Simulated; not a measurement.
`C#[C][Zr]([F])([Cl])[Cl]` + H₂S → `[F][Zr]([SH])([Cl])[Cl]` + `C#C` at 298.15 K and 1 bar (ligand exchange at a Zr–C bond).

Computed with an electronic-structure code on PBE0-D4/def2-TZVP structures; ΔE is electronic, products minus reactants. CCSD(T)/CBS adds triple-zeta CCSD(T) − MP2 to the extrapolated MP2 energy (def2 sets, frozen cores). This one scheme is used for every species. def2 core potentials past Kr. For Zr outer-core shells are correlated without core-valence functions, which leaves a few kJ/mol of doubt a bond. One conformer a species, not always the lowest.

```
                   species  CCSD(T)/CBS energy (Eh)  H − E (kJ/mol)  S (J/(mol·K))
`C#[C][Zr]([F])([Cl])[Cl]`              -1143.22758            84.9          403.9
                       H₂S               -398.97279            49.9          205.7
 `[F][Zr]([SH])([Cl])[Cl]`              -1464.99805            58.9          402.6
                     `C#C`                -77.22717            80.8          200.2
```

H − E and S are ideal-gas, rigid-rotor, harmonic terms from PBE0-D4/def2-TZVP, for one conformer and one mirror image of each species. 1 Eh = 2625.50 kJ/mol, R = 8.31446 J/(mol·K).

**Question.** By hand: ΔE, ΔH, ΔS and ΔG.

**Answer.** ΔE = (-1464.99805) + (-77.22717) − (-1143.22758) − (-398.97279) = -0.02485 Eh = -65.2 kJ/mol. Δ(H − E) = 58.9 + 80.8 − 84.9 − 49.9 = 4.9, so ΔH = -60.3 kJ/mol. ΔS = 402.6 + 200.2 − 403.9 − 205.7 = -6.8 J/(mol·K). ΔG = -60.3 − 298.15 × (-6.8)/1000 = -58.3 kJ/mol.

**Question.** By hand: the equilibrium constant, and the temperature at which ΔG would vanish if ΔH and ΔS stayed fixed.

**Answer.** log₁₀ K = −ΔG/(RT ln 10) = 10.2. ΔG = 0 at ΔH/ΔS = 8868 K, far beyond where these terms or the molecules hold.

The number of gas molecules stays the same, so ΔS is small and ΔH decides. A doubt of 5 kJ/mol in ΔE shifts log₁₀ K by 0.9 here. Other conformers and mirror images would add mixing entropy, several J/(mol·K) or more a flexible species. Modes under 60 cm⁻¹, often nearly free rotors, make the harmonic entropy too high. These are equilibria of isolated gas molecules and say nothing of rates. Largest T1 diagnostic: 0.017 (customary marks: 0.02 for closed shells, 0.045 for open ones).

Wall times of runs on species here (3 to 7 atoms): PBE0-D4/def2-TZVP relaxation (4 runs), 0.6 s to 2.2 min each; PBE0-D4/def2-TZVP vibrational analysis (4 runs), 2.9 s to 2.3 min each. They ran on 2 to 4 threads of Arm Neoverse V1 (where recorded). Some hosts were shared, and the program was a development build.
